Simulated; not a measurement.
The numbers below are computed, except where a source is named.
Initial-state core-level shifts of the californium ion Cf+ when its valence configuration changes from [Rn] 5f10 7s1. Level of theory: scalar-relativistic Kohn-Sham, PBE, spin-polarised, spherical densities, finite nucleus; open shells are filled with parallel spins first (spin-orbit coupling, left out, can overturn this in heavy ions); Fermi nuclear charge, rms radius 5.84 fm (estimated from 0.836 A^(1/3) + 0.57 fm) (a radial shooting solver on a logarithmic mesh with Libxc functionals). Shifts are changes of the shell-averaged eigenvalues in eV (positive: less bound); the change of the density at the nucleus, which sets a Mossbauer isomer shift, is in e/bohr^3, on a base of 1.149e+07.

| valence | 2p | 3p | 5s | 5p | density at nucleus |
|---|---|---|---|---|---|
| 5f10 6d1 | +0.971 | +0.949 | +0.963 | +0.972 | -278 |
| 5f9 7s2 | -6.616 | -6.899 | -6.801 | -6.703 | +490 |
| 5f9 7s1 7p1 | -8.112 | -8.393 | -8.297 | -8.198 | +190 |
| 5f11 | +5.359 | +5.575 | +5.565 | +5.506 | -374 |
| 5f10 6d0.5 7s0.5 | +0.506 | +0.494 | +0.501 | +0.506 | -143 |
| 5f8 6d0.5 7s0.5 7p2 | -16.041 | -16.694 | -16.383 | -16.133 | +208 |
| 5f10 7p1 | -1.644 | -1.630 | -1.640 | -1.645 | -283 |
| 5f10.5 7s0.5 | +2.861 | +2.979 | +2.965 | +2.930 | -205 |
| 5f9.5 7s1 7p0.5 | -3.961 | -4.093 | -4.059 | -4.015 | +90 |

Cost: 10 timed runs behind this took 0.38 to 0.42 s of wall time each (median 0.4 s), on one thread (processor not recorded).
